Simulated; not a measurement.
# What each rung costs, and what it gives

Saddle point of CH6OSSi, closed shell (CH₆OSSi ([CH3][SiH]([OH])[SH]) → CH₄OSi ([CH3][SiH][O]) + H₂S (still joined by a long Si–S bond); bonds formed: S2–H4; bonds broken: O3–H4; bonds weakened to dative contacts: Si1–S2), PBE0-D4/def2-TZVP structure:

```
10
angstrom
Si -0.5123 -0.3411 -0.5789
S 1.3879 1.0788 -1.2823
O 0.2276 -1.5548 -1.1933
H 1.3676 -0.3050 -1.5988
H -1.6011 0.3614 -1.3147
C -0.6941 -0.0580 1.2462
H 2.0725 0.8605 -0.1464
H -0.9098 0.9896 1.4689
H 0.1977 -0.3738 1.7904
H -1.5357 -0.6573 1.6088
```

Barriers are electronic and count from the start structure reached by relaxing down the imaginary mode.

Basis: as named in each row; cores frozen in the correlated methods. B3LYP uses VWN-RPA correlation. Extrapolation: Hartree–Fock as exp(−7.88 √X), correlation as X^−2.97.

Times are rough, for one single point on 4 threads of a shared host (Arm Neoverse V2).

The estimate by CCSD(T) at an estimated basis limit (MP2 extrapolated from triple and quadruple zeta, plus CCSD(T) − MP2 in triple zeta) is 2.339 eV.

```json
{"method": "HF", "basis": "STO-3G", "time (s)": "under 1", "barrier (eV)": "4.825", "method less estimate": "2.486"}
{"method": "PBE-D4", "basis": "STO-3G", "time (s)": "under 1", "barrier (eV)": "2.646", "method less estimate": "0.307"}
{"method": "SPW92", "basis": "def2-SVP", "time (s)": "under 1", "barrier (eV)": "2.017", "method less estimate": "-0.322"}
{"method": "B3LYP-D4", "basis": "6-31G", "time (s)": "under 1", "barrier (eV)": "2.615", "method less estimate": "0.276"}
{"method": "PBE-D4", "basis": "def2-SVP", "time (s)": "under 1", "barrier (eV)": "2.040", "method less estimate": "-0.299"}
{"method": "PBE0-D4", "basis": "def2-SVP", "time (s)": "under 1", "barrier (eV)": "2.321", "method less estimate": "-0.018"}
{"method": "SPW92", "basis": "def2-TZVPP", "time (s)": "under 1", "barrier (eV)": "1.992", "method less estimate": "-0.347"}
{"method": "PBE-D4", "basis": "def2-TZVPP", "time (s)": "1", "barrier (eV)": "2.017", "method less estimate": "-0.322"}
{"method": "BLYP-D4", "basis": "def2-TZVPP", "time (s)": "2", "barrier (eV)": "2.003", "method less estimate": "-0.337"}
{"method": "B3LYP-D4", "basis": "def2-TZVPP", "time (s)": "2", "barrier (eV)": "2.223", "method less estimate": "-0.116"}
{"method": "BHLYP-D4", "basis": "def2-TZVPP", "time (s)": "2", "barrier (eV)": "2.501", "method less estimate": "0.162"}
{"method": "CCSD(T)", "basis": "def2-SVP", "time (s)": "2", "barrier (eV)": "2.360", "method less estimate": "0.020"}
{"method": "PBE0-D4", "basis": "def2-TZVPP", "time (s)": "2", "barrier (eV)": "2.280", "method less estimate": "-0.059"}
{"method": "CAM-B3LYP-D4", "basis": "def2-TZVPP", "time (s)": "2", "barrier (eV)": "2.323", "method less estimate": "-0.016"}
{"method": "wB97M-V", "basis": "def2-SVP", "time (s)": "3", "barrier (eV)": "2.356", "method less estimate": "0.017"}
{"method": "r2SCAN-D4", "basis": "def2-TZVPP", "time (s)": "3", "barrier (eV)": "2.201", "method less estimate": "-0.138"}
{"method": "r2SCAN0-D4", "basis": "def2-TZVPP", "time (s)": "4", "barrier (eV)": "2.383", "method less estimate": "0.043"}
{"method": "B2PLYP", "basis": "def2-TZVPP", "time (s)": "4", "barrier (eV)": "2.255", "method less estimate": "-0.084"}
{"method": "PBE-QIDH", "basis": "def2-TZVPP", "time (s)": "4", "barrier (eV)": "2.391", "method less estimate": "0.052"}
{"method": "RPA on PBE", "basis": "def2-TZVPP", "time (s)": "4", "barrier (eV)": "2.248", "method less estimate": "-0.091"}
{"method": "wB97X-V", "basis": "def2-TZVPP", "time (s)": "6", "barrier (eV)": "2.368", "method less estimate": "0.028"}
{"method": "wB97M-V", "basis": "def2-TZVPP", "time (s)": "6", "barrier (eV)": "2.322", "method less estimate": "-0.017"}
{"method": "B97M-V", "basis": "def2-TZVPP", "time (s)": "7", "barrier (eV)": "2.293", "method less estimate": "-0.046"}
{"method": "MP2", "basis": "def2-QZVPP", "time (s)": "14", "barrier (eV)": "2.285", "method less estimate": "-0.054"}
{"method": "CCSD(T)", "basis": "def2-TZVPP", "time (s)": "69", "barrier (eV)": "2.334", "method less estimate": "-0.005"}
```

All methods are single points on the PBE0-D4 structures.

The T1 diagnostic stays at or below 0.016.

Labels in which every atom is bracketed show which atoms are joined, not bond orders.
